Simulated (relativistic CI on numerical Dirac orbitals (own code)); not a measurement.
Line list: Electric-dipole lines, Fl⁴⁶⁺

Computed by Dirac-Coulomb-Breit CI, separate exchange-only KLI orbitals for each configuration, QED by a radiative potential, unscaled Slater integrals (own radial code, finite nucleus).

Configuration list (outside the closed core [Kr] 4d10 4f14): 5s2 5p6, 5s2 5p5 5d, 5s2 5p5 5f, 5s 5p6 5d, 5s2 5p5 5g, 5s 5p6 5f, 5s2 5p5 6s, 5s 5p6 5g, 5p6 5d2, 5p5 5d3, 5p5 5d2 5f, 5p5 5d2 5g, 5p5 5d2 6s. Double excitations out of closed p, d and f shells are left out; levels of such configurations are missing from the list, as are those of other unlisted configurations, and high levels can miss mixing partners.

```tsv
λ vac (nm)	Lower	Upper	A (s⁻¹)	gf	Branching (%)
2.2497	5s2 5p6 1S_0 [1]	5s2 5p5 6s 1P°_1 [23]	6.95e+12	1.58e+00	100.0
2.5660	5s2 5p6 1S_0 [1]	5s2 5p5 5d 3D°_1 [19]	1.11e+13	3.28e+00	100.0
2.8874	5s2 5p5 5d 1D°_2 [7]	5s 5p6 5d 1D_2 [27]	3.79e+12	2.37e+00	40.2
2.9005	5s2 5p5 5f 1F_3 [15]	5s 5p6 5f 1F°_3 [45]	3.41e+12	3.01e+00	31.2
2.9101	5s2 5p5 5g 3H°_6 [31]	5s 5p6 5g 3G_5 [52]	5.71e+12	7.97e+00	55.5
2.9121	5s2 5p5 5d 3F°_3 [4]	5s 5p6 5d 3D_2 [25]	6.31e+12	4.01e+00	65.3
2.9125	5s2 5p5 5f 3G_5 [14]	5s 5p6 5f 3F°_4 [44]	5.67e+12	6.48e+00	53.2
2.9135	5s2 5p5 5f 3G_4 [12]	5s 5p6 5f 3F°_3 [43]	5.83e+12	5.20e+00	51.5
2.9159	5s2 5p5 5d 3F°_4 [6]	5s 5p6 5d 3D_3 [26]	5.66e+12	5.05e+00	60.5
2.9165	5s2 5p5 5g 3H°_5 [30]	5s 5p6 5g 3G_4 [51]	4.90e+12	5.63e+00	47.6
2.9184	5s2 5p5 5d 3P°_1 [3]	5s 5p6 5d 3D_1 [24]	4.38e+12	1.68e+00	41.7
2.9661	5s2 5p5 5d 3D°_3 [8]	5s 5p6 5d 3D_3 [26]	2.62e+12	2.42e+00	28.0
4.5422	5s2 5p5 5d 3F°_2 [18]	5s2 5p5 5f 3G_3 [36]	1.96e+12	4.25e+00	95.8
4.5493	5s2 5p5 5d 3D°_2 [5]	5s2 5p5 5f 3F_3 [13]	1.59e+12	3.46e+00	75.9
4.5538	5s2 5p5 5d 3P°_1 [3]	5s2 5p5 5f 3D_2 [11]	1.15e+12	1.80e+00	61.9
4.5717	5s2 5p5 5d 3F°_3 [4]	5s2 5p5 5f 3G_4 [12]	1.95e+12	5.49e+00	95.6
5.0961	5s2 5p6 1S_0 [1]	5s2 5p5 5d 1P°_1 [9]	2.79e+12	3.26e+00	100.0
5.1308	5p6 5d2 1G_4 [59]	5p5 5d3 1G°_4 [119]	2.69e+12	9.55e+00	n/a
5.1834	5s2 5p5 5d 3P°_2 [20]	5s2 5p5 5f 3D_3 [38]	1.60e+12	4.50e+00	85.9
5.1994	5s 5p6 5d 3D_3 [26]	5s 5p6 5f 3F°_4 [44]	1.43e+12	5.22e+00	13.4
5.2026	5s2 5p5 5d 1D°_2 [7]	5s2 5p5 5f 1F_3 [15]	1.21e+12	3.44e+00	85.0
5.2104	5s2 5p5 5d 3F°_4 [6]	5s2 5p5 5f 3G_5 [14]	1.47e+12	6.56e+00	100.0
5.2199	5s2 5p5 5d 3F°_3 [21]	5s2 5p5 5f 3G_4 [39]	1.45e+12	5.35e+00	99.8
5.2308	5s2 5p5 5d 3D°_3 [8]	5s2 5p5 5f 3F_4 [16]	1.33e+12	4.90e+00	88.5
5.4144	5s2 5p5 5f 3F_3 [13]	5s2 5p5 5g 3G°_4 [32]	7.96e+11	3.15e+00	68.9
5.4309	5s2 5p5 5f 3G_4 [12]	5s2 5p5 5g 3H°_5 [30]	1.13e+12	5.51e+00	96.4
5.5660	5s2 5p5 5d 1P°_1 [9]	5s2 5p5 5f 1D_2 [17]	9.87e+11	2.29e+00	75.3
5.6540	5s2 5p5 5f 1F_3 [15]	5s2 5p5 5g 1G°_4 [33]	7.83e+11	3.38e+00	72.0
5.6774	5s2 5p5 5f 3G_5 [14]	5s2 5p5 5g 3H°_6 [31]	1.04e+12	6.51e+00	99.9
5.6853	5s2 5p5 5f 3F_4 [16]	5s2 5p5 5g 3G°_5 [34]	9.85e+11	5.25e+00	92.4
```

Terms are leading LS components. Brackets give the number of a level in order of energy, since labels repeat. The list gives strong lines, with weight on those to low levels, without lines whose two gauges differ by over a factor of 2.5, among the lowest 200 of 1252 levels, so that lines to higher ones, which can be the strongest, are missing. Levels whose partners in the same complex of configurations lie outside the list can be far off, and so can their lines. Rates are taken at the computed energies, electric ones in the length gauge.

At this charge energies of transitions that change n are usually good to better than 1 %, and those within a shell (Δn = 0) to a few per cent.

LS names give the leading component of a level, which can be under half, so a name can repeat, a term be missing and a line seem to break the LS rules.

Cost: the calculation behind this took 1.4 s of wall time on one thread of Arm Neoverse V1. The host was shared, so the time is rough.
